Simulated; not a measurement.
Ac87+, configuration [He].

Method: non-relativistic Kohn-Sham, LDA (Slater exchange, Perdew-Wang correlation), spin-unpolarised, spherical densities, point nucleus; relativity is left out, which matters for an element this heavy; computed with a radial shooting solver on a logarithmic mesh with Libxc functionals.

Energy parts (eV):
part                      energy
total                 -213825.49
kinetic                213818.10
electron-nucleus      -429355.45
Hartree                  3013.29
exchange-correlation    -1301.43

Orbitals (lengths in bohr, moments of r in powers of bohr; <r^-3> diverges for s and p1/2; r(max) is where P^2 peaks):
| orbital | occ. | eigenvalue (eV) | r(max) | <r^-3> |
|---|---|---|---|---|
| 1s | 2 | -105621.8 | 0.01127 | - |

The highest occupied level is 1s at -105622 eV. Summed over all electrons, <r^2> = 0.0007655 bohr^2, which gives a Langevin (diamagnetic) susceptibility term of -0.000606 x 10^-6 cm^3/mol. The electron density at the nucleus is 4.451e+05 e/bohr^3. The density falls to 0.001 e/bohr^3 at r = 0.11 bohr.

The run behind this took 0.03 s on one thread (processor not recorded).
